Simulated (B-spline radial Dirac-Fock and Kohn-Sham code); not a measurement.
Model: ΔSCF Dirac-Fock with Breit, self-energy and vacuum polarisation, finite nucleus, configuration average. Program: a B-spline atomic structure program. Free atoms and ions in their tabulated ground configurations, energies from the vacuum level.

Problem. Order these levels by binding energy, lowest first.
A. Os⁷⁺ 2p3/2
B. Pb 2s
C. U³⁺ 2s
D. Db⁵⁺ 2p3/2
E. Ta⁶⁺ 2p1/2
F. Bk⁴⁺ 2s

Solution. A (10988.9 eV), E (11235.2 eV), B (15874.3 eV), C (21794.5 eV), D (23453.7 eV), F (25321.0 eV).

Values without a named source are computed, but for edge energies of neutral atoms, which are taken from tables.
